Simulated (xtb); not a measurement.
xtb was given this input:
```
$ xtb coord --gfn 2 --chrg 1 --json

# file coord
$coord
     -0.0000000000      -0.0000000000      -2.4888202909  cl
      0.0000000000       0.0000000000       1.3221857737  ge
$end
```

Estimate the partial charges in atom order that xtb with GFN2-xTB returns for this input.

Cl1 0.35, Ge2 0.65

Predict the HOMO-LUMO gap from GFN2-xTB.

4.22 eV

Give the total energy at the level GFN2-xTB.

-6.0764 Eh
